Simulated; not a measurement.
`ClC1[SiH2][SiH2]1`, relaxed with RKS PBE-D4/def2-SVP from a rough embedded geometry. The force threshold is 0.03 eV/Å; the program also tests the step.

The species carries charge 0 and has multiplicity 1.

Start:

```xyz
9

Cl   -1.602    1.749   -0.613
C    -0.867    0.163   -0.286
Si   -0.234    0.014    1.334
Si    0.594   -0.167   -1.197
H    -1.659   -0.545   -0.460
H     0.153   -1.374    1.785
H     0.836    1.002    1.802
H     1.704    0.784   -1.145
H     1.075   -1.626   -1.220
```

| step | energy (eV) | largest force (eV/Å) | largest move (Å) |
| --- | --- | --- | --- |
| 1 | -29369.0783 | 3.904 | 0.000 |
| 2 | -29369.5442 | 1.738 | 0.135 |
| 3 | -29369.6787 | 0.289 | 0.122 |
| 4 | -29369.6885 | 0.124 | 0.065 |
| 5 | -29369.7046 | 0.181 | 0.071 |
| 6 | -29369.7152 | 0.168 | 0.033 |
| 7 | -29369.7302 | 0.240 | 0.036 |
| 8 | -29369.7540 | 0.330 | 0.049 |
| 9 | -29369.8609 | 0.396 | 0.191 |
| 10 | -29369.8975 | 0.613 | 0.195 |
| 11 | -29369.9596 | 0.388 | 0.146 |
| 12 | -29370.0460 | 0.195 | 0.196 |
| 13 | -29370.1236 | 0.299 | 0.196 |
| 14 | -29370.1862 | 0.285 | 0.195 |
| 15 | -29370.1923 | 0.228 | 0.051 |
| 16 | -29370.1956 | 0.101 | 0.036 |
| 17 | -29370.1965 | 0.050 | 0.011 |
| 18 | -29370.1966 | 0.024 | 0.008 |

End:

```xyz
9

Cl   -1.649    1.797   -0.722
C    -1.005    0.195   -0.204
Si   -0.391    0.131    1.676
Si    0.805   -0.061   -0.572
H    -1.696   -0.614   -0.500
H    -0.138   -1.395    1.533
H     1.242    0.320    0.974
H     1.516    1.052   -1.275
H     1.317   -1.425   -0.909
```

Run time 32 s (2 threads of an Arm Neoverse V1 on a shared host); peak host memory 0.13 GiB.
